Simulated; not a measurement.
Results of a calculation; reference values are marked as such.
Kinetic energies: the exact non-interacting value of the Kohn-Sham orbitals and orbital-free approximations, as 100 (|E| - |E exact|)/|E exact|, negative where the magnitude is too small. Species: Rg [Rn] 5f14 6d10 7s1; In3+ [Kr] 4d10. Level of theory: non-relativistic Kohn-Sham, exchange-only LDA, spin-polarised, spherical densities, point nucleus (a radial shooting solver on a logarithmic mesh with Libxc functionals). Every spin shell is full or empty, so the densities are truly spherical. Functionals are evaluated on that one density, not self-consistently.

functional            Rg     In3+
exact (hartree)  40057.0  5730.85
Thomas-Fermi       -4.14    -5.32
von Weizsacker    -68.32   -58.19
TF + vW           +27.53   +36.49
TF + vW/9          -0.62    -0.68
TF + vW/5          +2.19    +3.04
LC94               +0.04    +0.07
APBEK              +0.05    +0.12
Perdew 92          -0.62    -0.67
Pearson            -0.74    -0.93
LKT               +14.07   +19.33
PG1               +10.93   +15.19
DePristo-Kress     -0.20    -0.09

Of two timed runs behind this, the shorter took 0.31 s of wall time and the longer 0.57 s, on one thread (processor not recorded).
